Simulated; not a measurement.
CH5BBrN, SMILES `CNBBr`. The species carries charge 0 and has multiplicity 1.

```xyz
9

C     0.003   -0.658   -1.020
N    -0.243   -0.224    0.337
B     0.200    0.952    0.901
Br   -0.239    1.350    2.743
H    -0.932   -0.792   -1.570
H     0.554   -1.602   -1.042
H     0.598    0.097   -1.534
H    -0.791   -0.862    0.895
H     0.850    1.741    0.289
```

What are the harmonic wavenumbers in cm⁻¹ at PBE0-D4/def2-TZVP (finite differences of forces, unscaled)? (Estimate.)

The program gave: 162, 188, 216, 337, 682, 716, 854, 1000, 1073, 1147, 1167, 1315, 1453, 1486, 1490, 1565, 2666, 3042, 3099, 3150, 3614.

Is this a minimum?

Yes, all 21 modes are real.

Give the ideal-gas thermochemistry at 298.15 K and 1 bar (rigid rotor, harmonic oscillator; point group Cs, symmetry number 1).

Zero-point energy 182.0 kJ/mol; H(298) − E = 198.5 kJ/mol; entropy 314.0 J/(mol·K), of which translation 168.7, rotation 107.1, vibration 38.1; G(298) − E = 104.9 kJ/mol.

And at 400, 500, 600, 800 and 1000 K?


| T (K) | H − E (kJ/mol) | S (J/mol/K) | G − E (kJ/mol) |
| --- | --- | --- | --- |
| 400 | 207.4 | 339.5 | 71.6 |
| 500 | 217.7 | 362.4 | 36.5 |
| 600 | 229.3 | 383.5 | -0.8 |
| 800 | 255.7 | 421.3 | -81.4 |
| 1000 | 285.4 | 454.4 | -169.0 |

Wall-clock times of runs on this molecule (9 atoms): PBE0-D4/def2-TZVP relaxation, 21 s; PBE0-D4/def2-TZVP vibrational analysis, 95 s. They ran on 4 threads of Arm Neoverse V2 (where recorded). Some hosts were shared, and the program was a development build.
